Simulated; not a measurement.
Results of a calculation; reference values are marked as such.
Np XV, configuration [Xe] 4f14 5d10 6s1. Code: a radial shooting solver on a logarithmic mesh with Libxc functionals. Model: Dirac Kohn-Sham, relativistic LDA (MacDonald-Vosko exchange, VWN5 correlation), spin-unpolarised, spherical densities, finite nucleus; Fermi nuclear charge, rms radius 5.7436 fm.

Radial electron density D(r) = 4 pi r^2 rho(r):

```
   r/bohr * D(r) (the largest magnitude, 179, reaches the edge; | marks zero)
0.0008291 |     *
0.0009499 |      *
 0.001097 |       *
 0.001267 |         *
 0.001463 |           *
  0.00169 |             *
 0.001952 |                *
 0.002254 |                  *
 0.002582 |                     *
 0.002982 |                         *
 0.003444 |                            *
 0.003977 |                               *
 0.004593 |                                   *
 0.005305 |                                      *
 0.006127 |                                        *
 0.007019 |                                          *
 0.008106 |                                           *
 0.009362 |                                           *
  0.01081 |                                          *
  0.01249 |                                         *
  0.01442 |                                       *
  0.01665 |                                      *
  0.01908 |                                      *
  0.02204 |                                        *
  0.02545 |                                           *
  0.02939 |                                               *
  0.03394 |                                                   *
   0.0392 |                                                      *
  0.04527 |                                                      *
  0.05186 |                                                   *
   0.0599 |                                               *
  0.06917 |                                            *
  0.07989 |                                            *
  0.09226 |                                                *
   0.1066 |                                                    *
   0.1231 |                                                    *
    0.141 |                                                *
   0.1628 |                                        *
    0.188 |                                 *
   0.2172 |                                 *
   0.2508 |                                    *
   0.2896 |                                      *
   0.3345 |                                   *
   0.3832 |                           *
   0.4426 |                   *
   0.5111 |              *
   0.5903 |            *
   0.6817 |           *
   0.7873 |         *
   0.9093 |      *
    1.042 |   *
    1.203 | *
    1.389 |*
    1.605 *
    1.853 *
     2.14 *
    2.472 *
    2.832 *
     3.27 *
```

D(r) has 4 maxima, at r = 0.00871, 0.0418, 0.116, 0.287 bohr, and minima at 0.0179, 0.0732, 0.205 bohr, inside which lie 2.08, 10.88, 30.13 electrons.

Run time: the calculation behind this took 0.16 s of wall time on one thread (processor not recorded).
